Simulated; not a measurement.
Two members of one family (Series GaCl2X), computed with an electronic-structure code in the gas phase. The two geometries come from different levels. Binding counts from free atoms in the multiplicity of their measured ground term, without zero-point energy. The structures are stationary points that may keep the symmetry of their start.

First: GaCl2(CN) (singlet, charge 0, PBE-D4/def2-SVP geometry).

```xyz
5

Ga   -0.536    0.114    0.181
Cl   -2.010    0.795   -1.202
Cl   -1.049   -0.146    2.235
C     1.253   -0.266   -0.423
N     2.343   -0.496   -0.791
```

```json
{"level": "PBE-D4/def2-SVP", "HOMO (eV)": "-8.18", "LUMO (eV)": "-3.32", "gap (eV)": "4.86", "binding per atom (eV)": "4.09"}
{"level": "PBE-D4/def2-TZVP", "HOMO (eV)": "-8.37", "LUMO (eV)": "-3.50", "gap (eV)": "4.87", "binding per atom (eV)": "4.06"}
{"level": "B97M-V/def2-TZVP", "HOMO (eV)": "-8.80", "LUMO (eV)": "-3.40", "gap (eV)": "5.40", "binding per atom (eV)": "3.92"}
{"level": "PBE0-D4/def2-SVP", "HOMO (eV)": "-9.67", "LUMO (eV)": "-2.58", "gap (eV)": "7.09", "binding per atom (eV)": "3.93"}
{"level": "CAM-B3LYP-D4/def2-TZVP", "HOMO (eV)": "-11.19", "LUMO (eV)": "-1.76", "gap (eV)": "9.43", "binding per atom (eV)": "3.84"}
```

Second: GaCl2(OH) (singlet, charge 0, PBE0-D4/def2-SVP geometry).

Cartesian coordinates in Å:
```
Ga -0.149 0.153 0.336
Cl -1.529 -0.194 1.907
Cl 1.021 1.935 0.306
O 0.005 -1.061 -0.935
H 0.651 -0.833 -1.613
```

**Question.** Estimate the same table for the second.

**Answer.** 
| level | HOMO (eV) | LUMO (eV) | gap (eV) | binding per atom (eV) |
| --- | --- | --- | --- | --- |
| PBE-D4/def2-SVP | -7.63 | -2.35 | 5.28 | 3.30 |
| PBE-D4/def2-TZVP | -7.91 | -2.57 | 5.34 | 3.29 |
| B97M-V/def2-TZVP | -8.36 | -2.36 | 6.00 | 3.26 |
| PBE0-D4/def2-SVP | -9.21 | -1.43 | 7.78 | 3.21 |
| CAM-B3LYP-D4/def2-TZVP | -10.77 | -0.66 | 10.11 | 3.19 |

Timing: 17 timed runs behind this (inputs of 5 atoms) took 0.4 to 8.5 s of wall time each (median 1.7 s), on 4 threads of Arm Neoverse V1 or Intel Xeon Platinum 8488C. Of these: PBE-D4/def2-SVP single point (2 runs), 0.4 to 0.6 s each; CAM-B3LYP-D4/def2-TZVP single point (2 runs), 1.4 to 1.9 s each; B97M-V/def2-TZVP single point (2 runs), 2.1 to 4.2 s each; PBE0-D4/def2-SVP relaxation, 8.5 s. The times give a sense of scale, and aren't a controlled comparison. The hosts were shared with other jobs. The program was a development build.
